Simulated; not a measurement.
Kinetic energies: the exact non-interacting value of the Kohn-Sham orbitals and orbital-free approximations, in hartree. Species: Hg [Hg]; Cm3+ [Rn] 5f7; Ca2+ [Ar]; Mg+ [Ne] 3s1. Calculated with a radial shooting solver on a logarithmic mesh with Libxc functionals: non-relativistic Kohn-Sham, exchange-only LDA, spin-polarised, spherical densities, point nucleus. Every spin shell is full or empty, so the densities are truly spherical. Functionals are evaluated on that one density, not self-consistently.

functional           Hg     Cm3+     Ca2+      Mg+
exact           18395.9  28375.3  673.550  198.010
Thomas-Fermi      17546    27144   626.76   182.25
von Weizsacker   6508.8   9442.8   381.53   131.23
TF + vW           24054    36587   1008.3   313.48
TF + vW/5         18847    29033   703.06   208.50
Thakkar           18251    28143   672.10   197.86
LKT               21319    32592   861.59   265.52
DePristo-Kress    18358    28321   673.67   197.81
Ernzerhof         18307    28247   672.75   198.41

Timing: 4 timed runs behind this took 0.08 to 0.23 s of wall time each, on one thread (processor not recorded).
